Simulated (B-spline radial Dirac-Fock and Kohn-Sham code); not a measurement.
## Magnetic form factor of the 5d shell of Sg³⁰⁺

System: seaborgium as Sg³⁰⁺, configuration [Xe] 4f14 5d8 (predicted ground configuration).

These are calculated numbers from a B-spline atomic structure program; the model is configuration-average Dirac-Fock orbitals. ⟨j_K⟩ is the integral of the 5d radial density with the spherical Bessel function j_K(4πsr), s = sin θ/λ.

```tsv
s (Å⁻¹)	⟨j0⟩	⟨j2⟩	⟨j4⟩
0	1.0000	0.0000	0.0000
0.05	0.9927	0.0029	0.0000
0.1	0.9711	0.0115	0.0000
0.15	0.9359	0.0253	0.0002
0.2	0.8884	0.0437	0.0007
0.25	0.8303	0.0656	0.0016
0.3	0.7636	0.0901	0.0032
0.35	0.6904	0.1158	0.0057
0.4	0.6131	0.1416	0.0093
0.45	0.5340	0.1664	0.0140
0.5	0.4553	0.1890	0.0200
0.6	0.3068	0.2241	0.0357
0.7	0.1804	0.2420	0.0553
0.8	0.0837	0.2414	0.0770
0.9	0.0185	0.2239	0.0981
1	-0.0175	0.1935	0.1161
1.1	-0.0297	0.1556	0.1288
1.2	-0.0251	0.1155	0.1350
1.4	0.0084	0.0453	0.1271
1.6	0.0419	0.0030	0.0988
```

Radial moments of the shell: ⟨r²⟩ = 0.3973, ⟨r⁴⟩ = 0.2197, ⟨r⁶⟩ = 0.1547 in powers of bohr.
